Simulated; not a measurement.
Species: Cf I. Configuration: [Rn] 5f10 7s1 7p1 (not the ground configuration). All-electron calculation, Dirac Kohn-Sham, LDA (Slater exchange, Perdew-Wang correlation), spin-unpolarised, spherical densities, point nucleus; open shells fill j = l - 1/2 first. Program: a radial shooting solver on a logarithmic mesh with Libxc functionals.

Radial electron density D(r) = 4 pi r^2 rho(r):

```
   r/bohr * D(r) (the largest magnitude, 192, reaches the edge; | marks zero)
  0.00275 |                           *
 0.003253 |                               *
 0.003848 |                                   *
 0.004552 |                                      *
 0.005385 |                                         *
  0.00637 |                                           *
 0.007595 |                                            *
 0.008985 |                                            *
  0.01063 |                                          *
  0.01257 |                                        *
  0.01487 |                                       *
  0.01759 |                                      *
  0.02081 |                                        *
  0.02462 |                                             *
  0.02912 |                                                  *
  0.03445 |                                                     *
  0.04075 |                                                      *
  0.04821 |                                                   *
  0.05703 |                                              *
  0.06746 |                                            *
   0.0798 |                                              *
   0.0944 |                                                   *
   0.1117 |                                                     *
   0.1321 |                                                *
   0.1563 |                                       *
   0.1848 |                                  *
   0.2187 |                                    *
   0.2587 |                                       *
    0.306 |                                    *
    0.362 |                          *
   0.4282 |                 *
   0.5065 |             *
   0.5992 |             *
   0.7088 |           *
   0.8384 |         *
   0.9918 |      *
    1.173 |    *
    1.388 |   *
    1.655 |  *
    1.958 | *
    2.316 |*
     2.74 *
    3.241 *
    3.834 *
    4.535 *
    5.364 *
    6.346 *
    7.507 *
     8.88 *
     10.5 *
    12.43 *
     14.7 *
```

D(r) has 4 maxima, at r = 0.00778, 0.0382, 0.108, 0.263 bohr, and minima at 0.0165, 0.0675, 0.189 bohr, inside which lie 2.11, 10.82, 30.26 electrons.

Cost: the run behind this took 0.23 s of wall time on one thread (processor not recorded).
